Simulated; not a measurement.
IPb (SMILES [I][Pb+]), charge +1, singlet, at a GFN2-xTB geometry (such geometries of metal compounds can be far from the true shape) (core potentials on I, Pb); CAM-B3LYP/def2-SVP run with an electronic-structure code.

A correct input:

The input:
Input:
```yaml
crystal:
  periodic: [false, false, false]
  atoms:
    - {symbol: Pb, position_ang: [-0.00000000, -0.00000000, -1.03909116]}
    - {symbol: I, position_ang: [0.00000000, 0.00000000, 1.60765047]}
basis:
  gaussian:
    orbitals: def2-SVP
hamiltonian:
  xc: cam_b3lyp
total_charge: 1
```

It converges to -490.32921 Eh.

Edit:
```diff
 total_charge: 1
+accuracy: tight
```

What happens when this is run?

accuracy has a value that isn't offered. The program stops before any SCF cycle: `Error: YAML parse error: error: line 12 column 1: unknown variant 'tight', expected one of low, medium, high`.

Edit:
Input:
```diff
   gaussian:
-    orbitals: def2-SVP
+    orbitals_basis: def2-SVP
 hamiltonian:
```

Predict the outcome of the edited job.

A key is misspelt. The program stops before any SCF cycle: `Error: YAML parse error: error: line 8 column 5: unknown field 'orbitals_basis', expected one of orbitals, fitting, final_grid, nuclear_model, ghost_atoms, point_charges, symmetry_tolerance_ang, pivot_positions_ang, initial_orbitals, maximum_overlap, occupatio`.

Edit:
Input:
```diff
   atoms:
-    - {symbol: Pb, position_ang: [-0.00000000, -0.00000000, -1.03909116]}
-    - {symbol: I, position_ang: [0.00000000, 0.00000000, 1.60765047]}
+    - {symbol: Pb, position_ang: [-0.00000000, -0.00000000, -1.96359771]}
+    - {symbol: I, position_ang: [0.00000000, 0.00000000, 3.03801909]}
 basis:
```

What does the program do after this edit?

Coordinates in bohr were typed under position_ang. The run ends without an error, but with the wrong result: -490.17189 Eh against -490.32921 Eh for the correct input (98.7 kcal/mol).

Edit:
```diff
   xc: cam_b3lyp
-total_charge: 1
+total_charge: 1.5
```

What happens when this is run?

The charge isn't a whole number. The program stops before any SCF cycle: `Error: invalid value for 'total_charge': a molecule in open space takes a whole number`.
